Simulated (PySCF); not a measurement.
# Orbital picture of AtO⁻

PBE0 at R = 2.075 Å; basis At aug-cc-pVDZ-PP with ECP60, O aug-cc-pVDZ; scalar-relativistic core potentials; PySCF 2.14. State: ¹Σ⁺ (singlet), closed shell. Only the outer orbitals are listed, counted within each symmetry, core potentials removing the inner ones.

```
orbital  occ.  ε (eV)  on At (%)  main shells (%)
     5σ     2  -18.70         19  78 O s, 19 At s
     6σ     2  -14.41         78  76 At s, 22 O s
     7σ     2   -3.63         47  49 O p, 44 At p
     3π     2   -2.84         65  65 At p, 35 O p
     3π     2   -2.84         65  65 At p, 35 O p
     4π     2   -0.42         38  62 O p, 35 At p
     4π     2   -0.42         38  62 O p, 35 At p
     8σ     0    3.25         86  81 At p, 27 O p
```

**Question.** Which are the highest filled and the lowest empty level, where do they sit, and how wide is the gap?

**Answer.** Highest filled 4π at -0.42 eV (in %: 62 O p, 35 At p); lowest empty 8σ at 3.25 eV (in %: 81 At p, 27 O p); the gap at PBE0 is 3.67 eV. An empty level above zero is unbound, and its energy depends on the basis.

* bond order (Mayer): 0.85
* ⟨S²⟩: 0.000
* charge on At (Mulliken, basis-dependent): 0.02
* charge on At (Löwdin, basis-dependent): 0.06
* dipole moment (positive dipole points towards O; it is taken about the centre of mass and depends on that origin): -5.05 D
* polarisability along the bond: 73.5 bohr³
* polarisability across the bond: 58.8 bohr³

Spin–orbit coupling is left out, which matters for elements this heavy, above all for dissociation energies.
